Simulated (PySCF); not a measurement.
# Magnetisability: SMILES Cc1[se]nnc1Cl, C3H3ClN2Se

Geometry:
```tsv
atom	x (Å)	y (Å)	z (Å)
C1	-1.465	-0.230	0.078
C2	0.016	-0.291	-0.006
Se3	1.044	-1.831	-0.019
N4	2.499	-0.709	-0.116
N5	2.186	0.491	-0.129
C6	0.881	0.786	-0.071
Cl7	0.376	2.418	-0.082
H8	-1.920	-1.060	-0.458
H9	-1.820	0.711	-0.340
H10	-1.786	-0.279	1.120
```

Theory: PySCF, GIAO PBE/pcSseg-1 magnetisability, rotational g tensor and spin-rotation constants, non-relativistic, gas phase. Geometry: GFN2-xTB.

The calculation is non-relativistic, which matters for the atoms heavier than Zn.

(1) How diamagnetic is it, and how anisotropic?

(2) Split it along the inertial axes a, b, c into diamagnetic and paramagnetic parts about the centre of mass, with the quadrupole moment.

(3) And the rotational g tensor?

Results:

(1) Isotropic -1268 × 10⁻³⁰ J/T², or -76.4 × 10⁻⁶ cm³/mol; principal values -1784, -1147, -875 × 10⁻³⁰ J/T², anisotropy 808 × 10⁻³⁰ J/T² (root of half the summed squared differences of the principal values). The susceptibility is in cgs units.

(2) 
```
axis  χ (10⁻⁶ cm³/mol)  diamagnetic (10⁻⁶ cm³/mol)  paramagnetic (10⁻⁶ cm³/mol)  summed x² of all electrons (Å²)  quadrupole Θ (D Å)
   a             -52.7                      -484.9                        432.2                            239.2               +2.25
   b             -69.0                     -1074.4                       1005.4                            100.3               -2.08
   c            -107.4                     -1440.4                       1333.0                             14.0               -0.17
```
Anisotropies 2χaa − χbb − χcc = +71.0 and 2χbb − χaa − χcc = +22.1 × 10⁻⁶ cm³/mol. Θ is traceless in Buckingham's convention.

(3) 
| axis | rotational constant (GHz) | g | nuclear part | electronic part |
| --- | --- | --- | --- | --- |
| a | 3.2239 | -0.0821 | 0.5725 | -0.6546 |
| b | 1.0368 | -0.0172 | 0.4725 | -0.4897 |
| c | 0.7884 | +0.0007 | 0.4944 | -0.4937 |

Asymmetric top; isotopes 12C, 35Cl, 1H, 14N, 80Se; no vibrational averaging.

Time and hardware: the PySCF run behind this (10 atoms in its input) needed 39 s of wall time on one thread of Intel Xeon Platinum 8375C, with a peak memory of 0.65 GiB. The host was shared with other jobs.
